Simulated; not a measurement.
Values are calculated unless marked as measured or tabulated.
The dubnium ion Db+, 104 electrons, occupied as [Rn] 5f14 6d2 7s2 (the NIST ground configuration).

Level of theory: scalar-relativistic Kohn-Sham, exchange-only PBE, spin-polarised, spherical densities, finite nucleus; open shells are filled with parallel spins first (spin-orbit coupling, left out, can overturn this in heavy ions); Fermi nuclear charge, rms radius 5.96 fm (estimated from 0.836 A^(1/3) + 0.57 fm) (a radial shooting solver on a logarithmic mesh with Libxc functionals).

Energy parts (hartree):
| part | energy |
|---|---|
| total | -39441.2497 |
| kinetic | 49649.4248 |
| electron-nucleus | -102808.2131 |
| Hartree | 14313.7694 |
| exchange | -596.2308 |

Orbitals (lengths in bohr, moments of r in powers of bohr; r(max) is where P^2 peaks):
\begin{tabular}{lrrrr}
orbital & occ. & eigenvalue (hartree) & <r^2> & r(max) \\ \hline
1s up & 1 & -5940.090 & 0.0001756 & 0.006214 \\
1s down & 1 & -5940.090 & 0.0001756 & 0.006214 \\
2s up & 1 & -1172.575 & 0.002575 & 0.03880 \\
2s down & 1 & -1172.574 & 0.002575 & 0.03880 \\
2p up & 3 & -919.1417 & 0.002515 & 0.03476 \\
2p down & 3 & -919.1405 & 0.002515 & 0.03476 \\
3s up & 1 & -308.3969 & 0.01660 & 0.1112 \\
3s down & 1 & -308.3968 & 0.01660 & 0.1112 \\
3p up & 3 & -240.0325 & 0.01901 & 0.1176 \\
3p down & 3 & -240.0323 & 0.01901 & 0.1176 \\
3d up & 5 & -192.6074 & 0.01607 & 0.09689 \\
3d down & 5 & -192.6067 & 0.01607 & 0.09689 \\
4s up & 1 & -84.74963 & 0.07468 & 0.2463 \\
4s down & 1 & -84.74872 & 0.07468 & 0.2463 \\
4p up & 3 & -62.55557 & 0.09125 & 0.2703 \\
4p down & 3 & -62.55473 & 0.09125 & 0.2703 \\
4d up & 5 & -44.48139 & 0.09842 & 0.2728 \\
4d down & 5 & -44.48037 & 0.09842 & 0.2728 \\
4f up & 7 & -26.80588 & 0.09105 & 0.2316 \\
4f down & 7 & -26.80499 & 0.09105 & 0.2316 \\
5s up & 1 & -20.51515 & 0.2970 & 0.4962 \\
5s down & 1 & -20.51291 & 0.2970 & 0.4962 \\
5p up & 3 & -13.28358 & 0.3899 & 0.5604 \\
5p down & 3 & -13.28184 & 0.3899 & 0.5604 \\
5d up & 5 & -6.93393 & 0.5166 & 0.6209 \\
5d down & 5 & -6.93225 & 0.5163 & 0.6209 \\
5f up & 7 & -1.14174 & 0.9719 & 0.7220 \\
5f down & 7 & -1.13320 & 0.9575 & 0.7216 \\
6s up & 1 & -3.36413 & 1.380 & 1.022 \\
6s down & 1 & -3.34774 & 1.370 & 1.021 \\
6p up & 3 & -1.64767 & 2.250 & 1.251 \\
6p down & 3 & -1.61265 & 2.220 & 1.245 \\
6d up & 2 & -0.37919 & 6.245 & 1.799 \\
6d down & 0 & -0.32770 & 6.598 & 1.785 \\
7s up & 1 & -0.48228 & 9.512 & 2.538 \\
7s down & 1 & -0.43527 & 10.08 & 2.568 \\
\end{tabular}

The highest occupied level is 6d up at -10.318 eV. The electron density at the nucleus is 2.137e+07 e/bohr^3 (large components only). For comparison, the ionisation energy in NIST's Atomic Spectra Database is 14 eV (theoretical). In exact Kohn-Sham theory the highest level is minus the ionisation energy, but local and semilocal functionals leave it too shallow, through self-interaction and a potential that decays too fast; potentials with the right tail come closer. The spin density at the nucleus is -2.80 e/bohr^3 (1s 0.09, 2s -2.12, 3s 0.93, 4s 1.03, 5s 0.95, 6s -55.59, 7s 51.92). The density falls to 0.001 e/bohr^3 at r = 4.56 bohr. Spin moment in Bohr magnetons: 2.

Run time: the run behind this needed 0.36 s on one thread (processor not recorded).
